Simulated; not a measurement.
Reactions of H5N2O2Ta, SMILES `[NH]=[Ta]([NH2])([OH])[OH]`.

Calculated with an electronic-structure code (gas phase, PBE0-D4/def2-TZVP geometries, no zero-point term in ΔE). CBS: MP2 limit from def2 TZ/QZ plus the TZ coupled-cluster correction, frozen cores. This one scheme is used for every species. Double bonds are as drawn, so ΔE can hold a change between cis and trans. Functionals use def2-TZVPP. def2 core potentials past Kr. For Ta outer-core shells are correlated without core-valence functions, which leaves a few kJ/mol of doubt a bond. One conformer a species, not always the lowest.

```tsv
reaction	PBE-D4 (eV)	CCSD/CBS(def2) (eV)	ωB97M-V (eV)	HF/CBS(def2) (eV)
`[NH]=[Ta]([NH2])([OH])[OH]` + HCl → `[NH]=[Ta]([NH2])([OH])[Cl]` + H₂O	-0.38	-0.39	-0.35	-0.37
`[NH]=[Ta]([NH2])([OH])[OH]` + `Cl/C=C/CCl` → `[NH]=[Ta]([NH2])([OH])[Cl]` + `OC/C=C/Cl`	-0.14	-0.13	-0.14	-0.22
`[NH]=[Ta]([NH2])([OH])[OH]` + H₂O → `[NH]=[Ta]([OH])([OH])[OH]` + NH₃	-0.22	-0.17	-0.24	-0.29
`[NH]=[Ta]([NH2])([OH])[OH]` → `[NH2][Ta]([NH2])(=[O])[OH]`	-0.62	-0.49	-0.55	-0.45
`[NH]=[Ta]([NH2])([OH])[OH]` + NH₃ → `[NH]=[Ta]([NH2])([NH2])[OH]` + H₂O	0.58	0.54	0.59	0.64
`[NH]=[Ta]([NH2])([OH])[OH]` + H–F → `[NH]=[Ta]([NH2])([OH])[F]` + H₂O	-0.45	-0.39	-0.45	-0.48
`[NH]=[Ta]([NH2])([OH])[OH]` + HCl → `[NH]=[Ta]([OH])([OH])[Cl]` + NH₃	-0.87	-0.83	-0.85	-0.92
`[NH]=[Ta]([NH2])([OH])[OH]` + `CB(N)[SiH2][SiH3]` → `[NH]=[Ta]([NH2])([NH2])[OH]` + `CB(O)[SiH2][SiH3]`	0.59	0.56	0.59	0.56
```

(1) Give the CCSD(T)/CBS values in the same order. (Best estimate.)

Largest T1 diagnostic: 0.020, for `[NH2][Ta]([NH2])(=[O])[OH]`.

Results:

(1) The calculation gave: -0.41, -0.13, -0.17, -0.52, 0.53, -0.38, -0.84, 0.56 eV.

Wall times of runs on species here (2 to 15 atoms): PBE-D4/def2-TZVPP single point (15 runs), 0.2 to 4.7 s each; B97M-V/def2-TZVPP single point (11 runs), 0.45 to 18 s each; PBE0-D4/def2-TZVP relaxation (15 runs), 0.65 to 60 s each; CCSD(T)/def2-TZVPP single point (15 runs), 0.25 s to 11 min each. They ran on 2 to 4 threads of various AMD EPYC, Arm Neoverse and Intel Xeon processors (where recorded). Some hosts were shared with other jobs. The program was a development build.
